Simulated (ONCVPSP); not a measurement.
# Pseudopotential generation for radium: ONCV, PBE, scalar-relativistic.

ONCVPSP 4.0.1 was run on this input:

```
# ATOM AND REFERENCE CONFIGURATION
# atsym  z   nc   nv     iexc    psfile
  Ra 88.00   15    2        4      upf
#
#   n    l    f
    1    0    2.00
    2    0    2.00
    2    1    6.00
    3    0    2.00
    3    1    6.00
    3    2   10.00
    4    0    2.00
    4    1    6.00
    4    2   10.00
    4    3   14.00
    5    0    2.00
    5    1    6.00
    5    2   10.00
    6    0    2.00
    6    1    6.00
    7    0    1.50
    7    1    0.50
#
# PSEUDOPOTENTIAL AND OPTIMIZATION
# lmax
    2
#
#   l,   rc,      ep,       ncon, nbas, qcut
    0    3.30    0.00    4    7    2.20
    1    3.55    0.00    4    9    2.60
    2    3.75    0.09    3    7    2.90
#
# LOCAL POTENTIAL
# lloc, lpopt,  rc(5),   dvloc0
    4    5    3.25    6.00
#
# VANDERBILT-KLEINMAN-BYLANDER PROJECTORs
# l, nproj, debl
    0    2    1.30
    1    2    0.80
    2    2    1.60
#
# MODEL CORE CHARGE
# icmod, fcfact, rcfact
    1    0.45    0.00
#
# LOG DERIVATIVE ANALYSIS
# epsh1, epsh2, depsh
   -2.00    5.00    0.02
#
# OUTPUT GRID
# rlmax, drl
    6.00    0.01
#
# TEST CONFIGURATIONS
# ncnf
    4
# nvcnf
#   n    l    f
    2
    7    0    2.00
    7    1    0.00
#
    2
    7    0    1.00
    7    1    0.00
#
    2
    7    0    1.50
    7    1    0.00
#
    2
    7    0    0.00
    7    1    2.00
#
```

Command:

```bash
oncvpsp.x < Ra.dat > Ra.out
```

Resulting log (shortened: citation, most of the input echo, consistency checks and plot data are left out):

```
ONCVPSP  (Optimized Norm-Conservinng Vanderbilt PSeudopotential)
scalar-relativistic version 4.0.1

#   n    l    f        energy (Ha)
    1    0    2.00    -3.8309275E+03
    2    0    2.00    -7.0404911E+02
    2    1    6.00    -5.9291213E+02
    3    0    2.00    -1.7466201E+02
    3    1    6.00    -1.4345633E+02
    3    2   10.00    -1.1460073E+02
    4    0    2.00    -4.2872699E+01
    4    1    6.00    -3.2667570E+01
    4    2   10.00    -2.1793443E+01
    4    3   14.00    -1.0040850E+01
    5    0    2.00    -8.9365128E+00
    5    1    6.00    -5.8923795E+00
    5    2   10.00    -2.5695027E+00
    6    0    2.00    -1.3111908E+00
    6    1    6.00    -6.3465711E-01
    7    0    1.50    -1.3495777E-01
    7    1    0.50    -4.8844753E-02

Reference configufation results
  iterations    23
  all-electron total energy (Ha)   -2.49742679D+04

Begin loop to  construct optimized pseudo wave functions
and semi-local pseudopoentials for all angular momenta

   Wellstate for l =  0  n =  9
     eigenvalue =   1.1650
     asymptotic potential =   1.6650
     half-point radius =  6.3677

Calculating optimized projector #   1

 for l=   0

    Fraction of norm inside rc  0.179468
    Optimizing pswf for qcut=   2.20 a_B^-1,  ecut=   2.43 Ha

optimize: ERROR ps0norm > uunorm, code will stop
```

The run stopped because the continuity conditions at rc already need more norm inside rc than the all-electron wave has, so norm conservation cannot be met.

The run took about 0.52 s on one core of a shared server CPU.
